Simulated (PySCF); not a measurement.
Someone meant to run CASSCF(6,4)/STO-3G run with PySCF on C$_{4}$H$_{12}$BNO, singlet, geometry from GFN2-xTB.

Input for PySCF:
```python
from pyscf import gto, scf, mcscf
import numpy

mol = gto.Mole()
mol.atom = '''
    B    -0.871229    1.248826   -0.479400
    H    -1.641713    1.281030   -1.360848
    N     0.110975    0.240552   -0.436989
    C     1.085356    0.148796    0.636761
    C     0.511489   -0.424777    1.936691
    C     0.203672   -0.787549   -1.451847
    C    -0.264063   -2.164542   -0.976885
    H     1.920731   -0.474586    0.303716
    H     1.490049    1.149496    0.839289
    H     1.266027   -0.397987    2.720275
    H    -0.351381    0.152268    2.260409
    H     0.192726   -1.453842    1.798035
    H    -0.415671   -0.474383   -2.293568
    H     1.241789   -0.859878   -1.803743
    H    -1.264733   -2.090322   -0.558561
    H    -0.285477   -2.854771   -1.816731
    H     0.405528   -2.568196   -0.221461
    O    -0.982672    2.228702    0.446192
    H    -0.335903    2.201992    1.151257
'''
mol.basis = 'sto-3g'
mol.charge = 0
mol.spin = 0
mol.verbose = 4
mol.build()

mf = scf.RHF(mol)
mf.kernel()
mc = mcscf.CASSCF(mf, 48, 6)
mc.fix_spin_(ss=0.0)
mc.kernel()
occ = numpy.linalg.eigvalsh(mc.fcisolver.make_rdm1(mc.ci, mc.ncas, mc.nelecas))[::-1]
ss = mc.fcisolver.spin_square(mc.ci, mc.ncas, mc.nelecas)[0]
print('natural occupations', occ.round(4), ' <S^2>', round(ss, 4))
```

Output, abridged:

```

******** <class 'pyscf.scf.hf.RHF'> ********
method = RHF
initial guess = minao
damping factor = 0
level_shift factor = 0
DIIS = <class 'pyscf.scf.diis.CDIIS'>
diis_start_cycle = 1
diis_space = 8
diis_damp = 0
SCF conv_tol = 1e-09
SCF conv_tol_grad = None
SCF max_cycles = 50
direct_scf = True
direct_scf_tol = 1e-13
Set gradient conv threshold to 3.16228e-05
Initial guess from minao.
init E= -309.995086663441
  HOMO = -0.209978882868689  LUMO = 0.217377628641884  gap/eV = 11.62896
cycle= 1 E= -308.583202972852  delta_E= 1.41  |g|= 0.486  |ddm|= 5.07
  HOMO = -0.237858777334338  LUMO = 0.393899097303401  gap/eV = 17.19101
cycle= 2 E= -308.667332076318  delta_E= -0.0841  |g|= 0.132  |ddm|= 0.803
  HOMO = -0.281971301905533  LUMO = 0.380380299037383  gap/eV = 18.02351
cycle= 3 E= -308.67305740524  delta_E= -0.00573  |g|= 0.0307  |ddm|= 0.193
  HOMO = -0.28894091954011  LUMO = 0.373009177419833  gap/eV = 18.01258
cycle= 4 E= -308.673487616121  delta_E= -0.00043  |g|= 0.00446  |ddm|= 0.0635
  HOMO = -0.286954543507312  LUMO = 0.374655630641719  gap/eV = 18.00333
cycle= 5 E= -308.673495347599  delta_E= -7.73e-06  |g|= 0.00128  |ddm|= 0.00731
  HOMO = -0.287381049888257  LUMO = 0.374824818101136  gap/eV = 18.01954
cycle= 6 E= -308.673496583917  delta_E= -1.24e-06  |g|= 0.000445  |ddm|= 0.00296
  HOMO = -0.287443268812349  LUMO = 0.374699730108917  gap/eV = 18.01783
cycle= 7 E= -308.673496720847  delta_E= -1.37e-07  |g|= 7.09e-05  |ddm|= 0.00118
  HOMO = -0.287456049354476  LUMO = 0.374701246226873  gap/eV = 18.01822
cycle= 8 E= -308.673496724831  delta_E= -3.98e-09  |g|= 1.76e-05  |ddm|= 0.000195
  HOMO = -0.287450868816104  LUMO = 0.37470392027444  gap/eV = 18.01815
cycle= 9 E= -308.673496725023  delta_E= -1.92e-10  |g|= 3.83e-06  |ddm|= 4.28e-05
  HOMO = -0.287450918804817  LUMO = 0.374703611167252  gap/eV = 18.01814
Extra cycle  E= -308.673496725029  delta_E= -6.37e-12  |g|= 1.55e-06  |ddm|= 7.11e-06
converged SCF energy = -308.673496725029
Traceback (most recent call last):
  File "input.py", line 36, in <module>
  File "site-packages/pyscf/mcscf/mc1step.py", line 870, in kernel
  File "site-packages/pyscf/mcscf/casci.py", line 878, in check_sanity
AssertionError
```

**Question.** Find the mistake and give the fix.

**Answer.** The active space reaches past the basis. The run stops with an error: `AssertionError`. Mend: 4 orbitals.
```diff
 mf.kernel()
-mc = mcscf.CASSCF(mf, 48, 6)
+mc = mcscf.CASSCF(mf, 4, 6)
 mc.fix_spin_(ss=0.0)
```
The mended run converges to -308.68426 Eh.
